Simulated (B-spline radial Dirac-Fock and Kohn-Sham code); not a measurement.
Form factor and incoherent scattering function of Fm³⁰⁺

System: fermium as Fm³⁰⁺, configuration [Xe] 4f14 5d2.

Level of theory: configuration-average Dirac-Fock orbitals; a radial atomic solver. f₀ is the Fourier transform of the spherical electron density, S the Waller-Hartree incoherent function, and s = sin θ/λ.

```
s (Å⁻¹)      f₀       S
      0  70.000   0.000
   0.05  69.860   0.118
    0.1  69.443   0.467
   0.15  68.759   1.031
    0.2  67.823   1.785
   0.25  66.656   2.699
    0.3  65.283   3.740
   0.35  63.733   4.875
    0.4  62.035   6.073
   0.45  60.222   7.309
    0.5  58.323   8.563
    0.6  54.387  11.071
    0.7  50.435  13.531
    0.8  46.625  15.919
    0.9  43.059  18.216
      1  39.788  20.401
    1.1  36.824  22.449
    1.2  34.152  24.348
    1.4  29.571  27.724
    1.6  25.814  30.671
    1.8  22.715  33.350
      2  20.184  35.853
    2.5  15.897  41.516
      3  13.485  46.328
    3.5  11.770  50.143
      4  10.214  53.050
      5   7.543  57.125
      6   5.874  59.948
```

f₀ starts at the number of electrons, 70, and has fallen to half at s ≈ 1.17 Å⁻¹. The sum of ⟨r²⟩ over the electrons is 7.618 bohr².

Values without a named source are computed, but for edge energies of neutral atoms, which are taken from tables.
